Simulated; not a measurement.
Values are calculated unless marked as measured or tabulated.
Q: Neutral plutonium, configuration [Rn] 5f6.5 7s1.5 (fractional occupations, a model configuration). Code: a radial shooting solver on a logarithmic mesh with Libxc functionals. Model: scalar-relativistic Kohn-Sham, SCAN, spin-unpolarised, spherical densities, finite nucleus; meta-GGA in the generalised Kohn-Sham scheme; Fermi nuclear charge, rms radius 5.8948 fm. Some entries of the table are withheld. Estimate them.

orbital  occ.  eigenvalue (eV)  <1/r> (bohr^-1)
1s          2        -122303.3            127.4
2s          2        -23092.77              (1)
2p          6        -19046.60            24.83
3s          2        -5885.068            11.08
3p          6        -4763.141            9.604
3d         10        -3816.305            8.878
4s          2        -1524.260            4.834
4p          6        -1156.739            4.238
4d         10        -795.3522            3.826
4f         14        -417.7304            3.482
5s          2        -338.8376            2.189
5p          6        -224.3321            1.888
5d         10        -105.3835            1.572
6s          2              (2)           0.9232
6p          6         -21.3079           0.7150
7s        1.5          -3.5863           0.2931
5f        6.5          -0.2630           0.9349

A: 
(1) 2s <1/r> (bohr^-1): 30.09
(2) 6s eigenvalue (eV): -47.5271

Timing: the run behind this took 0.56 s (wall time) on one thread (processor not recorded).
